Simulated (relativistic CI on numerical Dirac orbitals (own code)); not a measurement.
## What each ingredient does to the levels of Th LXXIX

Base calculation: Dirac-Coulomb-Breit CI, separate exchange-only KLI orbitals for each configuration, model QED (radiative potential, 1s self-energy scaled to tabulated hydrogen-like ionisation energies), unscaled Slater integrals.

CI space (outside the closed core [Ne]): 3s2, 3s 3p, 3p2, 3s 3d, 3d2, 3p 3d, 3p 4s, 3d 4s, 3s 4s, 3s 4p, 3s 4d, 3s 4f, 3s 5s, 3s 5p, 4s2, 3s 5d, 3s 5f, 3s 5g, 3s 6s, 3s 6p, 3s 6d. Levels of other configurations are missing.

The lowest level and the first level of each name with at least 55 % of one term (blank where a level has no safe partner in the second run):

```tsv
Level	Base (eV)	Shift (eV)
3s2 1S_0	0.00	0.00
3s 3p 3P°_0	194.26	+0.10
3s 3p 3P°_1	215.66	+0.87
3p2 3P_0	460.81	+0.74
3s 3p 3P°_2	1149.90	+0.17
3s 3p 1P°_1	1198.04	+2.45
3p2 3P_1	1397.19	+0.15
3s 3d 3D_1	1423.56	
3s 3d 3D_2	1447.16	
3s 3d 3D_3	1628.22	
3p 3d 3F°_2	1631.33	
3s 3d 1D_2	1649.94	
3p2 3P_2	2361.16	-0.49
3p2 1S_0	2386.74	+3.22
```

At this charge energies of transitions that change n are usually good to better than 1 %, and those within a shell (Δn = 0) to a few per cent.

One thing was changed in a second run, which moved the levels as shown. Which?
A. Breit term removed
B. QED terms removed
C. only the first 3 configurations
D. P86 correlation estimate

C. Only the first 3 configurations. With fewer configurations the levels that remain lose their mixing partners.

LS names give the leading component of a level, which can be under half, so a name can repeat, a term be missing and a line seem to break the LS rules.

Run times: of two timed runs behind this, the shorter took 0.05 s of wall time and the longer 1 s, on one thread (processor not recorded).
